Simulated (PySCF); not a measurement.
Species: C5H9AsFN.
SMILES: `CC(C)([AsH2])[C@@H](F)C#N`

Computed with PySCF at CAM-B3LYP/def2-SVPD, non-relativistic, on one gas-phase PBE0-D3(BJ)/def2-SVP geometry that isn't relaxed in the solvent. The solvent is an IEF-PCM continuum (van der Waals radii × 1.2), and excitations are vertical TDDFT with non-equilibrium linear response and a frozen core. Specific hydrogen bonds and non-electrostatic terms are outside this model. Spin–orbit coupling is left out although an atom past zinc is present.

Gas-phase singlets (H = HOMO, L = LUMO):

| state | E (eV) | λ (nm) | f | leading configurations |
| --- | --- | --- | --- | --- |
| S1 | 6.564 | 189 | 0.071 | H→L+1 66%, H→L+2 21% |
| S2 | 6.917 | 179 | 0.135 | H→L 75%, H→L+3 9% |
| S3 | 7.138 | 174 | 0.069 | H→L+4 42%, H→L+3 26%, H→L+2 13% |
| S4 | 7.189 | 172 | 0.004 | H-2→L 27%, H-2→L+1 11%, H-1→L 11% |
| S5 | 7.325 | 169 | 0.016 | H→L+2 36%, H→L+3 18%, H→L+1 17% |

Task: What are the lowest 5 singlets in tetrahydrofuran (ε = 7.426)?

Result: 
```tsv
state	E (eV)	λ (nm)	f	leading configurations	change by rank (eV)
S1	6.547	189	0.111	H→L+1 72%, H→L+2 17%	-0.017
S2	6.748	184	0.137	H→L 86%	-0.169
S3	7.080	175	0.115	H→L+4 59%, H→L+2 20%	-0.058
S4	7.154	173	0.040	H→L+2 21%, H→L+4 16%, H-2→L 16%	-0.035
S5	7.252	171	0.025	H→L+2 22%, H-2→L 20%	-0.073
```

Task: How does the list change in water (ε = 78.36)?

Result: 
| state | E (eV) | λ (nm) | f | leading configurations | change by rank (eV) |
| --- | --- | --- | --- | --- | --- |
| S1 | 6.570 | 189 | 0.106 | H→L+1 72%, H→L+3 11%, H→L+2 9% | +0.006 |
| S2 | 6.723 | 184 | 0.118 | H→L 87% | -0.194 |
| S3 | 7.089 | 175 | 0.115 | H→L+4 51%, H→L+2 22% | -0.049 |
| S4 | 7.150 | 173 | 0.044 | H→L+4 25%, H→L+2 21%, H-2→L 13% | -0.039 |
| S5 | 7.252 | 171 | 0.025 | H→L+2 22%, H-2→L 20%, H→L+4 9% | -0.073 |

Task: How do the frontier levels move from gas to water?

Result: 
| orbital | gas (eV) | solvent (eV) | change (eV) |
| --- | --- | --- | --- |
| LUMO+2 | 1.21 | 1.52 | +0.31 |
| LUMO+1 | 0.87 | 1.14 | +0.27 |
| LUMO | 0.67 | 0.73 | +0.06 |
| HOMO | -8.95 | -8.71 | +0.24 |
| HOMO-1 | -10.34 | -9.97 | +0.37 |
| HOMO-2 | -11.14 | -11.01 | +0.13 |
| HOMO-3 | -11.46 | -11.15 | +0.31 |

The HOMO–LUMO gap goes from 9.62 to 9.44 eV. Rows go by rank; for HOMO-3, HOMO-2, LUMO+1 and LUMO+2 the atom shares or the degeneracy differ between the runs, so the row needn't follow one orbital.

The values belong to the conformer `[CH3:1][C:2]([CH3:3])([AsH2:4])[C@@H:5]([F:6])[C:7]#[N:8]`: C1–C2–C5–F6 59°, H–As4–C2–C1 -76°, H–As4–C2–C1 -169°.

Time and hardware: 3 timed runs behind this (TDDFT CAM-B3LYP/def2-SVPD; inputs of 17 atoms) took 74 to 98 s of wall time each, on one thread (processor not recorded).
